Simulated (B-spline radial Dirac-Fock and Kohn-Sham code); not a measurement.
**Satellites and hypersatellites of the K lines of Am⁷⁺**

System: americium as Am⁷⁺, configuration 1s2 2s2 2p6 3s2 3p6 3d10 4s2 4p6 4d10 4f14 5s2 5p6 5d10 5f3 6s2 6p5.

The run's input, task.json:

```json
{"items": [{
  "Z": 95,
  "q": 7,
  "cfg": [[1, 0, 2], [2, 0, 2], [2, 1, 6], [3, 0, 2], [3, 1, 6], [3, 2, 10], [4, 0, 2], [4, 1, 6], [4, 2, 10], [4, 3, 14], [5, 0, 2], [5, 1, 6], [5, 2, 10], [5, 3, 3], [6, 0, 2], [6, 1, 5]],
  "A": 243,
  "rrms": 5.9048,
  "do": ["binding", "quiet", "double"]
}]}
```

Run with: `python xray_run.py task.json out`

Model: Dirac-Fock energy differences between relaxed states, corrected for Breit and QED terms. Program: an atomic code on a B-spline grid. Each two-hole energy is an average over J within one jj subconfiguration, not an observable level; in light atoms, where LS coupling holds, the j-resolved values are not observed lines, and for a K spectator the Kα1 hypersatellite is nearly forbidden. Electron correlation is not included.

Lines without a spectator: Kα2 (K-L2) 102018.3 eV, Kα1 (K-L3) 106458.6 eV, Kβ3 (K-M2) 119217.9 eV, Kβ1 (K-M3) 120258.3 eV. Shifts in eV with one spectator hole (a dash: not computed, or left out as unreliable):

```
spectator hole      Kα2      Kα1      Kβ3      Kβ1
        K (1s)  +1485.9  +1687.2  +1951.5  +2000.2
    L2 (2p1/2)   +213.9   +315.2        –   +534.0
    L3 (2p3/2)   +113.9   +142.8   +319.3        –
    M2 (3p1/2)        –    +54.9    +91.2   +109.7
    M3 (3p3/2)   +19.62        –    +61.1    +65.0
    M4 (3d3/2)    +5.36    +3.27        –        –
    M5 (3d5/2)    -1.14    +4.91        –        –
```
